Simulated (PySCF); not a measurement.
An unknown is described by computed data only.

Formula: C4H7FOSi.

- Polarisability: 79.5 au [CAM-B3LYP/def2-SVPD]
- 13C NMR: chemical shifts (computed TMS as zero) by class: 254.1 (1 C), 124.1 (1 C), 31.8 (1 C), 11.9 (1 C) ppm [GIAO PBE0/pcSseg-1]
- NMR, other nuclei: isotropic shieldings of nuclei other than C and H, by class: -250 (1 O), 491 (1 F), 420 (1 Si) ppm [GIAO PBE0/pcSseg-1]
- 1H NMR: chemical shifts (computed TMS as zero) by class: 3.93 (3 H), 2.59 (2 H), 1.25 (2 H) ppm [GIAO PBE0/pcSseg-1]
- Dipole: 1.63 D [CAM-B3LYP/def2-SVPD]
- Rotational structure: rotational constants A, B, C: 4.332, 0.897, 0.784 GHz [GFN2-xTB]
- Triplet: lowest triplet excitation (Tamm–Dancoff): 2.12 eV [TDA CAM-B3LYP/def2-SVPD]
- UV, strongest line: among the 8 lowest singlet transitions: S7 at 7.78 eV (159 nm, f = 0.231) [TDDFT CAM-B3LYP/def2-SVPD]

Electronic properties: PySCF, gas phase, density fitting. Levels stand in brackets. Isolated species at its GFN2-xTB geometry (one conformer only). NMR classes are plain means over equivalent atoms (diastereotopic ones count apart unless rotation or inversion swaps them), as if these changed places fast.

Question: Propose a structure and show how it fits.

Answer: Numbering: `[O:1]=[C:2]=[C:3]([F:4])[CH2:5][CH2:6][SiH3:7]`. Its formula, C4H7FOSi, gives 2 degrees of unsaturation: 0 rings and 2 π bonds in the structure found. 4 carbons fall into 4 classes; from least to most shielded: central carbon of a ketene [C2] (254.1 ppm), outer carbon of cumulated double bonds [C3] (124.1 ppm), chain CH2 carbon [C5] (31.8 ppm), sp3 carbon bound to silicon [C6] (11.9 ppm). Hydrogen classes from least to most shielded: 3 H on an SiH3 silicon, Si7 (3.93 ppm), 2 H on a chain CH2 carbon, C5 (2.59 ppm, a mean of values up to 0.7 ppm apart in this geometry), 2 H on an sp3 carbon bound to silicon, C6 (1.25 ppm, a mean of values up to 0.9 ppm apart in this geometry). The other shieldings belong to: -250 ppm, oxygen bonded to C [O1]; 491 ppm, vinyl fluorine [F4]; 420 ppm, SiH3 silicon [Si7]. The optimised geometry has point group C1 and is an asymmetric top. Structure: `O=C=C(F)CC[SiH3]`. Computed isomers that give other values at the same levels: `C=C1C[C@H]1O[SiH2]F` (13C chemical shifts (computed TMS as zero) by class: 142.8 (1 C), 114.7 (1 C), 50.7 (1 C), 16.1 (1 C) ppm); `O=C(/C=C/F)C[SiH3]` (13C chemical shifts (computed TMS as zero) by class: 205.1 (1 C), 176.3 (1 C), 116.6 (1 C), 31.8 (1 C) ppm); `C/C(C=O)=C\[SiH2]F` (13C chemical shifts (computed TMS as zero) by class: 198.1 (1 C), 163.3 (1 C), 152.4 (1 C), 19.5 (1 C) ppm). The assignments are read from this structure; whether some other isomer fits the data as well wasn't checked.

Conformer computed: `[O:1]=[C:2]=[C:3]([F:4])[CH2:5][CH2:6][SiH3:7]`: C2–C3–C5–C6 103°, C3–C5–C6–Si7 177°.

Wall time of the runs with 14 atoms in the input: PBE0/pcSseg-1 NMR shielding (4 runs), 27 to 55 s each; TDDFT CAM-B3LYP/def2-SVPD, 50 s. They ran on one thread of various Arm Neoverse and Intel Xeon processors (where recorded). This isn't a like-for-like benchmark. Some hosts were shared, so the times are rough.
